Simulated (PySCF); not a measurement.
Species: C2H6F3GeN.
Bonds: N1–C2, C2–Ge3, Ge3–C4, C4–F5, C4–F6, C4–F7. Hydrogens: H8, H9 on N1; H10, H11 on C2; H12, H13 on Ge3.

A PySCF run (density fitting, gas phase, GFN2-xTB geometry) gave HOMO -4.59 eV, LUMO 0.26 eV, dipole 1.53 D and E = -2498.351 Eh.

Task: Which of these levels was it?
A. revPBE/6-31G
B. PBE0/pcSseg-1
C. revPBE/3-21G
D. PBE0/def2-SVPD

Result: C. It is revPBE/3-21G. All candidates on this geometry:

| level and settings | kind | basis functions | SCF cycles | E (Eh) | HOMO (eV) | LUMO (eV) | dipole (D) |
| --- | --- | --- | --- | --- | --- | --- | --- |
| revPBE/6-31G, start guess huckel | GGA | 93 | 15 | -2510.3114 | -4.99 | -0.16 | 1.95 |
| revPBE/3-21G, damping 0.3 at the start, DIIS from the seventh cycle | GGA | 88 | 16 | -2498.3507 | -4.59 | 0.26 | 1.53 |
| PBE0/def2-SVPD | global hybrid | 215 | 11 | -2509.8382 | -6.90 | 0.13 | 2.33 |
| PBE0/pcSseg-1 | global hybrid | 173 | 11 | -2510.1376 | -6.79 | 0.51 | 2.20 |

The nearest other candidate, by the summed differences of HOMO and LUMO, is revPBE/6-31G: its HOMO differs by -0.40 eV and its LUMO by -0.42 eV. Cycle counts include a coarse-grid stage where the run had one.

Shape of the structure used: `[NH2:1][CH2:2][GeH2:3][C:4]([F:5])([F:6])[F:7]`: N1–C2–Ge3–C4 47°, C2–Ge3–C4–F5 174°, H–N1–C2–Ge3 60°, H–N1–C2–Ge3 -62°.

Run times: 4 timed runs behind this (inputs of 13 atoms) took 15 to 43 s of wall time each, on one thread of Arm Neoverse V1. For example: revPBE/3-21G indirect spin-spin coupling, 15 s; PBE0/pcSseg-1 NMR shielding, 29 s; TDDFT PBE0/def2-SVPD, 43 s. Each time covers all that its run computed. The hosts were shared with other jobs, which can slow a run.
